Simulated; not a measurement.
Species: a nucleus of charge 106.7 with 106 electrons. Configuration: [Rn] 5f14 6d4 7s2.

Method: scalar-relativistic Kohn-Sham, PBE, spin-unpolarised, spherical densities, finite nucleus; Fermi nuclear charge, rms radius 5.97 fm (estimated from 0.836 A^(1/3) + 0.57 fm); computed with a radial shooting solver on a logarithmic mesh with Libxc functionals.

Energy parts (eV):
| part | energy |
|---|---|
| total | -1120293.88 |
| kinetic | 1425913.03 |
| electron-nucleus | -2934168.43 |
| Hartree | 404877.50 |
| exchange-correlation | -16915.98 |

Orbitals (lengths in bohr, moments of r in powers of bohr; r(max) is where P^2 peaks):
orbital  occ.  eigenvalue (eV)    r(max)       <r^4>   <1/r>
1s          2        -168612.6  0.005980   8.452e-08   165.7
2s          2        -33528.95   0.03767  0.00001064   39.16
2p          6        -26033.78   0.03402  0.00001177   29.35
3s          2        -8861.067    0.1082   0.0003759   14.13
3p          6        -6845.143    0.1151   0.0005196   11.45
3d         10        -5490.011   0.09500   0.0004133   10.40
4s          2        -2458.955    0.2397    0.007106   6.192
4p          6        -1805.053    0.2642     0.01094   5.168
4d         10        -1288.664    0.2668     0.01333   4.642
4f         14        -789.8209    0.2260     0.01263   4.294
5s          2        -605.4635    0.4815      0.1080   2.907
5p          6        -391.3949    0.5456      0.1911   2.420
5d         10        -208.3549    0.6032      0.3457   2.051
5f         14         -40.7018    0.6909       1.264   1.560
6s          2        -101.8363    0.9816       2.233   1.271
6p          6         -49.0780     1.196       6.034  0.9724
6d          4          -9.9614     1.661       51.10  0.6058
7s          2         -12.3345     2.408       114.0  0.4540

The highest occupied level is 6d at -9.961 eV. Summed over all electrons, <r^2> = 75.48 bohr^2, which gives a Langevin (diamagnetic) susceptibility term of -59.8 x 10^-6 cm^3/mol.

Timing: the calculation behind this needed 0.25 s of wall time on one thread (processor not recorded).
